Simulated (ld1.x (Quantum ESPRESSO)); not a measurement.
**Logarithmic derivatives: Pm (Z = 61), PAW**

Pm, PAW, made with ld1.x (Quantum ESPRESSO) 7.5 (PBE, scalar-relativistic). Core [Kr] 4d10, reference 4f5 5s2 5p6 5d0 6s2 6p0. Waves: 5s (bound): rcut 1.95, rcutus 2.10 bohr; 6s (bound): rcut 1.95, rcutus 2.10 bohr; 5p (bound): rcut 2.60, rcutus 3.15 bohr; 6p (bound, empty): rcut 2.60, rcutus 3.15 bohr; 5d (bound, empty): rcut 3.15, rcutus 4.15 bohr; 5d channel at 0.35 Ry: rcut 3.15, rcutus 4.15 bohr; 4f (bound): rcut 1.45, rcutus 1.70 bohr; 4f channel at 0.3 Ry: rcut 1.45, rcutus 1.70 bohr. Local part: all-electron potential smoothed inside 3.85 bohr (lloc = -1). Core correction: Bessel-smoothed model core inside 1.40 bohr. Augmentation charge: GAUSS, radius 1.50 bohr.

The phase is arctan(r·u′/u) with u = r·R(r), unwrapped; energies in Ry, scanned from -5 to 5 Ry. A pole is an energy at which the radial function vanishes at the test radius. The pseudo phase is shifted by a multiple of π to meet the all-electron one at the reference energy, and phase errors are pseudo minus all-electron; the curves can meet again beyond the range given. Levels narrower than the energy grid can be missing from the lists of poles. n/a: not evaluated, since a narrow level or a reset projector energy made the automatic matching unsafe.

Q: For each channel, where are the poles, and over which energies does the pseudopotential scatter like the atom?

A:

```
channel  radius (bohr)  reference energy (Ry)  poles, all-electron      poles, pseudo  unbroken range about the reference energy with phases within 0.05 rad  phase error 1 Ry above the reference energy (rad)
      s           4.52                  -0.26           0.28, 3.15         0.28, 3.13                                                              below 4.5                                             +0.001
      p           4.52                  -0.09           0.86, 3.93         0.85, 3.82                                                                    n/a                                                n/a
      d           4.52                  -0.13           0.03, 2.00         0.03, 1.95                                                              below 3.0                                             -0.017
      f           4.52                  -0.16    -0.14, 1.48, 3.84  -0.14, 1.50, 4.35                                                              below 2.1                                             +0.004
```

Phases in the s channel:

```tsv
E (Ry)	all-electron	pseudo
-5.00	1.467	1.467
-4.74	1.464	1.464
-4.48	1.461	1.461
-4.22	1.457	1.457
-3.96	1.453	1.453
-3.70	1.448	1.448
-3.44	1.443	1.443
-3.18	1.436	1.436
-2.92	1.431	1.431
-2.66	1.423	1.423
-2.40	1.413	1.413
-2.14	1.401	1.401
-1.88	1.386	1.386
-1.62	1.366	1.366
-1.36	1.338	1.338
-1.10	1.293	1.293
-0.84	1.211	1.211
-0.58	0.991	0.991
-0.32	-0.204	-0.204
-0.06	-1.316	-1.316
0.20	-1.534	-1.534
0.46	-1.634	-1.634
0.72	-1.716	-1.715
0.98	-1.820	-1.819
1.24	-2.039	-2.035
1.50	-2.919	-2.901
1.76	-4.168	-4.163
2.02	-4.465	-4.464
2.28	-4.574	-4.574
2.54	-4.633	-4.634
2.80	-4.672	-4.673
3.06	-4.703	-4.704
3.32	-4.729	-4.731
3.58	-4.754	-4.758
3.84	-4.782	-4.788
4.10	-4.815	-4.827
4.36	-4.863	-4.889
4.62	-4.949	-5.023
4.88	-5.169	-5.576
```

Time and hardware: the run behind this took 2.6 s (wall time) on one thread (processor not recorded).
